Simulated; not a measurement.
Computed with an electronic-structure code on PBE0-D4/def2-TZVP structures; ΔE is electronic, products minus reactants. CBS: MP2 limit from def2 TZ/QZ plus the TZ coupled-cluster correction, frozen cores. Functionals use def2-TZVPP. B3LYP here is the variant with VWN-RPA as its local correlation; programs differ in this. Each species was taken in one conformer, which may not be the lowest.

Reaction (formal exchange of groups at the Al–C bond): `CC[CH](C)[AlH2]` + `F[SiH2]CS` → `F[SiH2][CH2][AlH2]` + `CCC(C)S`

Problem. Is it downhill or uphill in electronic energy at CCSD(T)/CBS, and by how much? (Estimate.)

Solution. The calculation gave: Downhill: ΔE = -14.0 kcal/mol.

Problem. What do these levels give: PBE0-D4, B3LYP-D4, ωB97X-V, r2SCAN, HF/def2-QZVPP, MP2/def2-QZVPP? (An estimate is asked.)

Solution. The program gave: PBE0-D4 -12.8, B3LYP-D4 -12.6, ωB97X-V -13.1, r2SCAN -13.6, HF/def2-QZVPP -14.0, MP2/def2-QZVPP -14.7 kcal/mol.

Largest T1 diagnostic among the species: 0.011.

Wall-clock times of runs on species here: CCSD(T)/def2-TZVPP single point (4 runs), 71 s to 11 min each. They ran on 2 to 4 threads of various AMD EPYC, Arm Neoverse and Intel Xeon processors. Shared hosts; development build.
